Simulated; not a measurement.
Cu(NCMe)(NH2) (C₂H₅CuN₂). Total charge 0; singlet. Geometry PBE-D4/def2-SVP, basis def2-TZVP.

```json
{"run": "A", "HOMO (eV)": "-4.08", "LUMO (eV)": "-1.83"}
{"run": "B", "HOMO (eV)": "-7.19", "LUMO (eV)": "1.49"}
{"run": "C", "HOMO (eV)": "-4.89", "LUMO (eV)": "-0.72"}
{"run": "D", "HOMO (eV)": "-4.71", "LUMO (eV)": "-0.97"}
{"run": "E", "HOMO (eV)": "-3.87", "LUMO (eV)": "-1.61"}
{"run": "F", "HOMO (eV)": "-5.01", "LUMO (eV)": "-0.60"}
```

B3LYP takes the VWN-RPA correlation.

Problem. The runs used B3LYP, LDA (SPW92), PBE, PBE0, r2SCAN0, ωB97X-V. Estimate which is which.

Solution. A LDA (SPW92) (0 % exact exchange); B ωB97X-V (range-separated); C PBE0 (25 % exact exchange); D B3LYP (20 % exact exchange); E PBE (0 % exact exchange); F r2SCAN0 (25 % exact exchange). Exact exchange lowers occupied and raises empty levels; among semilocal functionals meta-GGAs tend to open the gap a little, and such runs are hard to tell apart. The gap grows from 2.24 eV (LDA (SPW92)) to 8.68 eV (ωB97X-V).

Timing: 6 timed runs behind this (inputs of 10 atoms) took 1.1 to 7.5 s of wall time each (median 2.8 s), on 4 threads of Arm Neoverse V1. Of these: PBE-D4/def2-TZVP single point, 2 s; wB97X-V/def2-TZVP single point, 7.5 s. Each time covers all that its run computed. The hosts were shared with other jobs. The program was a development build.
